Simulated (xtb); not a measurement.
xtb input:

```bash
xtb mol.xyz --gfn 1 --opt tight --chrg 1 --uhf 0
```
mol.xyz:
```
4

Sn     0.00000000    -0.00000000    -0.00000000
F     -1.55442281    -1.00239212     0.08359758
F     -0.03709134     1.70788861    -0.71396746
F      1.59151415    -0.70549649     0.63036988
```

Problem. What final total energy does it print?

Solution. -17.30760 Eh (GFN1-xTB).

It need not be the lowest isomer of its formula.
